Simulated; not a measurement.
`[SiH3]C([SiH3])(Cl)Cl` and `[SiH3]C(Cl)Cl` differ in one atom or group.

PBE0-D4/def2-TZVP geometries, multiplicity 1.

```csv
property,`[SiH3]C([SiH3])(Cl)Cl`
HOMO–LUMO gap (PBE/def2-TZVPP) / eV,4.81
HOMO–LUMO gap (PBE0/def2-TZVPP) / eV,7.08
LUMO energy (B3LYP/def2-TZVPP) / eV,-1.02
HOMO energy (PBE/def2-TZVPP) / eV,-6.61
size of the dipole moment (B3LYP/def2-TZVPP) / D,1.35
LUMO energy (ωB97M-V/def2-TZVPP) / eV,1.14
```

Task: What does the change do to each property? (Estimate.)

Result: The calculation gave: 
| property | `[SiH3]C(Cl)Cl` | shift |
| --- | --- | --- |
| HOMO–LUMO gap (PBE/def2-TZVPP) / eV | 5.38 | 0.57 |
| HOMO–LUMO gap (PBE0/def2-TZVPP) / eV | 7.73 | 0.65 |
| LUMO energy (B3LYP/def2-TZVPP) / eV | -0.72 | 0.30 |
| HOMO energy (PBE/def2-TZVPP) / eV | -6.87 | -0.26 |
| size of the dipole moment (B3LYP/def2-TZVPP) / D | 1.55 | 0.20 |
| LUMO energy (ωB97M-V/def2-TZVPP) / eV | 1.43 | 0.29 |

With PBE0 the HOMO falls by 0.32 eV and the LUMO rises by 0.33 eV, so the gap widens by about 0.65 eV. PBE moves the HOMO by -0.26 eV and ωB97M-V by -0.35 eV. Dipoles are sizes alone; their direction can turn.

B3LYP here is the variant with VWN-RPA as its local correlation; programs differ in this.

Positive LUMOs are unbound, so they and the gaps depend on the basis.

Wall times of runs on species here (8 to 11 atoms): PBE0-D4/def2-TZVPP single point (2 runs), 2.6 to 5.5 s each on 2 to 4 threads; B97M-V/def2-TZVPP single point, 6 s on 2 threads; PBE0-D4/def2-TZVP relaxation (2 runs), 19 to 35 s each on 2 to 4 threads; PBE0-D4/def2-TZVP vibrational analysis, 85 s on 2 threads. They ran on Arm Neoverse V1 or Intel Xeon 6975P-C. The hosts were shared, and the program was a development build.
